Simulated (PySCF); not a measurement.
A single-point calculation

At(CH3)I2 (singlet). PySCF 2.14.0, RKS PBE, At def2-SVP with ECP60, C def2-SVP, H def2-SVP, I def2-SVP with ECP28; non-relativistic Hamiltonian with scalar-relativistic core potentials where named; density fitting; no spin-orbit coupling. Purpose: level PBE.

```python
mol = gto.M(atom='''
At     0.14630     0.00000    -0.15155
C      2.44234     0.00000    -0.28072
H      2.68552     0.00000    -1.35644
H      2.74529     0.92694     0.23673
H      2.74529    -0.92694     0.23673
I      0.08662     3.02152    -0.14995
I      0.08662    -3.02152    -0.14995''',
    basis={'At': 'def2-SVP', 'C': 'def2-SVP', 'H': 'def2-SVP', 'I': 'def2-SVP'},
    ecp={'At': 'def2-SVP', 'I': 'def2-SVP'},
    charge=0, spin=0)
mf = dft.RKS(mol, xc='PBE')
mf.grids.atom_grid = (75, 302)
mf = mf.density_fit()  # fitting sets: At def2-universal-JKFIT, C def2-universal-JKFIT, H def2-universal-JKFIT, I def2-universal-JKFIT
mf.conv_tol = 1e-08; mf.max_cycle = 55
mf.kernel(dm0)  # dm0: converged density of the relaxed state
mf.nuc_grad_method().kernel()
```

Run from Python with OMP_NUM_THREADS=2; the lines above give its settings. Where DIIS fails, smearing, a level shift and second-order steps follow.
It took 6.3 s on 2 threads of Arm Neoverse V2, with other jobs on the host, from an already converged density.

(1) Where do the frontier levels lie, over both spins?

(2) What are the Mulliken charges and spins?

(3) What forces act on the atoms (eV/Å)?

The geometry was relaxed with BP86 (At def2-SVP with ECP60, C def2-SVP, H def2-SVP, I def2-SVP with ECP28).

Answers

(1) HOMO -5.88 eV, LUMO -4.09 eV. 

(2) 
| atom | charge (e) | spin (e) |
| --- | --- | --- |
| At1 | 0.399 | 0.000 |
| C2 | -0.229 | 0.000 |
| H3 | 0.128 | 0.000 |
| H4 | 0.122 | 0.000 |
| H5 | 0.122 | 0.000 |
| I6 | -0.271 | 0.000 |
| I7 | -0.271 | 0.000 |

(3) 
```
At   0.07  0.00  0.00
C   -0.06  0.00  0.01
H   -0.01  0.00  0.01
H   -0.01 -0.01 -0.01
H   -0.01  0.01 -0.01
I    0.02 -0.05  0.00
I    0.02  0.05  0.00
```
Forces carry noise of the integration grid, about 0.01 to 0.03 eV/Å.
